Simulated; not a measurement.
Program: an electronic-structure code. Geometries: PBE0-D4/def2-TZVP. ΔE: electronic, gas phase. CBS: MP2 limit from def2 TZ/QZ plus the TZ coupled-cluster correction, frozen cores. This one scheme is used for every species. Functionals use def2-TZVPP. HSE06 is defined as in plane-wave codes. One conformer a species, not always the lowest.

Reaction (substitution at a C–N bond): `NC1=C[SiH2]O1` + H–F → `FC1=C[SiH2]O1` + NH₃

CCSD(T)/CBS gives +0.46 eV.

Q: Another level gave +0.50 eV. Which?
A. CAM-B3LYP-D4/def2-TZVPP
B. MP2/def2-TZVPP
C. revPBE/def2-TZVPP
D. HSE06-D4/def2-TZVPP

A: B. MP2/def2-TZVPP 0.50, CAM-B3LYP-D4 0.40, revPBE 0.31, HSE06-D4 0.44 eV.

Largest T1 diagnostic among the species: 0.014.

Leaving LDA and LC-ωPBE aside and taking each functional with its dispersion term where it has one, the values, not all of them listed here, spread over 0.15 eV, from B97M-V to PBE-QIDH. LDA lies +0.10 eV from PBE without D4. In def2-TZVPP, CCSD(T) changes the Hartree–Fock value by +0.04 eV (the triples alone add −0.00 eV) and MP2 changes it by +0.13 eV. From PBE to PBE0 (25 % exact exchange), in def2-TZVPP and without D4, ΔE moves by +0.06 eV.

CCSD(T)/CBS has its own doubt, a few kJ/mol and more with outer-core shells, so smaller differences from it don't rank the levels.

Wall times of runs on species here (2 to 10 atoms): PBE0-D4/def2-TZVPP single point (4 runs), 0.15 to 3.1 s each; PBE0-D4/def2-TZVP vibrational analysis (4 runs), 1.2 s to 2.3 min each. They ran on 2 to 4 threads of various AMD EPYC and Arm Neoverse processors (where recorded). Some hosts were shared, and the program was a development build.
